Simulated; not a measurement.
Values are calculated unless marked as measured or tabulated.
Sc3+, 18 electrons, occupied as [Ar].

Level of theory: Dirac Kohn-Sham, LDA (Slater exchange, VWN5 correlation), spin-unpolarised, spherical densities, finite nucleus; Fermi nuclear charge, rms radius 3.5459 fm (a radial shooting solver on a logarithmic mesh with Libxc functionals).

Energy parts (hartree):
part                       energy
total                  -760.67428
kinetic                 766.97569
electron-nucleus      -1788.44712
Hartree                 297.08921
exchange-correlation    -36.29206

Orbitals (lengths in bohr, moments of r in powers of bohr):
orbital  occ.  eigenvalue (hartree)      <r>  <1/r>     <r^2>
1s1/2       2             -162.3262  0.07320  20.72  0.007206
2s1/2       2             -18.60228   0.3444  4.294    0.1405
2p1/2       2             -15.59234   0.3064  4.230    0.1161
2p3/2       4             -15.42233   0.3090  4.181    0.1180
3s1/2       2              -3.16775    1.057  1.332     1.286
3p1/2       2              -2.38893    1.125  1.220     1.480
3p3/2       4              -2.36869    1.132  1.210     1.498

The highest occupied level is 3p3/2 at -64.455 eV. The density falls to 0.001 e/bohr^3 at r = 2.73 bohr. For comparison, the ionisation energy in NIST's Atomic Spectra Database is 73.489 eV (measured). In exact Kohn-Sham theory the highest level is minus the ionisation energy, but local and semilocal functionals leave it too shallow, through self-interaction and a potential that decays too fast; potentials with the right tail come closer.

Time and hardware: the calculation behind this took 0.05 s (wall time) on one thread (processor not recorded).
